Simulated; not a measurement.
Input (PBE0/def2-QZVPP):
A basis named .json is the Basis Set Exchange file of that set.

Input:
```yaml
crystal:
  periodic: [false, false, false]
  atoms:
    - {symbol: Si, position_ang: [-0.86502659, -0.33487268, 0.06425886]}
    - {symbol: S, position_ang: [1.03741509, 0.40160843, -0.07706481]}
    - {symbol: H, position_ang: [-1.25636575, -0.95344380, 1.38776091]}
    - {symbol: H, position_ang: [-1.99173224, 0.65087255, -0.15085727]}
    - {symbol: H, position_ang: [-1.24017115, -1.43494612, -0.90349071]}
basis:
  gaussian:
    orbitals: def2-QZVPP.json
hamiltonian:
  xc: {name: PBE0}
total_charge: -1
```

End of the output:

```
integrals: 0.12 GiB planned
943 factors; their error is unknown
mean field: 1.13 GiB planned
mean field evaluation 1: about -18757.7561 eV, gradient 9.1e0 eV
mean field evaluation 2: about -18757.9208 eV, gradient 4.7e0 eV
mean field evaluation 4: about -18757.9617 eV, gradient 4.9e-1 eV
mean field evaluation 8: about -18757.9783 eV, gradient 1.5e-1 eV
mean field evaluation 16: about -18757.9783 eV, gradient 9.5e-6 eV
mean field -18757.97832857 eV, -689.3429889607 hartree, gradient 9.5e-6 eV, S^2 0.000000; 0 other end points of the search recorded, 0 dependent functions left out
reference -18757.97835946 eV, -689.3429900959 hartree; 17, 17 occupied and 213, 213 virtual orbitals, 943 factors
Total energy: -18757.97835946 eV, -689.3429900959 hartree
```
